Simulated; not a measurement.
Input (PBE0/def2-SVP):

Input:
```yaml
crystal:
  periodic: [false, false, false]
  atoms:
    - {symbol: In, position_ang: [-0.09747901, -0.23825886, -0.32622160]}
    - {symbol: F, position_ang: [-1.69854725, -0.63290548, 0.74879106]}
    - {symbol: F, position_ang: [0.63952364, 1.73916664, 0.09023499]}
    - {symbol: F, position_ang: [1.58974269, 0.19092599, 0.93706931]}
basis:
  gaussian:
    orbitals: def2-SVP
hamiltonian:
  xc: {name: PBE0}
magnetization: {spin_polarized: true, initial_magnetization: 2}
```

Output:

```
WARN dft: RAYON_NUM_THREADS=1 ignored (pool sized by the plan → 1); use --threads N
Functional definition: PBE0
integrals: 0.02 GiB planned
724 factors; integrals over basis functions are off by at most 2.3e-4 eV
mean field: 0.35 GiB planned
mean field evaluation 1: about -13304.4674 eV, gradient 3.2e1 eV
mean field evaluation 2: about -13279.9343 eV, gradient 8.7e1 eV
mean field evaluation 4: about -13308.1875 eV, gradient 4.4e0 eV
mean field evaluation 8: about -13308.3201 eV, gradient 1.5e-1 eV
mean field evaluation 16: about -13308.3205 eV, gradient 2.9e-3 eV
mean field -13308.32046741 eV, -489.0717564737 hartree, gradient 8.3e-5 eV, S^2 2.008726; 2 other end points of the search recorded, 0 dependent functions left out
reference -13308.32050140 eV, -489.0717577227 hartree; 25, 23 occupied and 43, 45 virtual orbitals, 724 factors
Total energy: -13308.32050140 eV, -489.0717577227 hartree
```
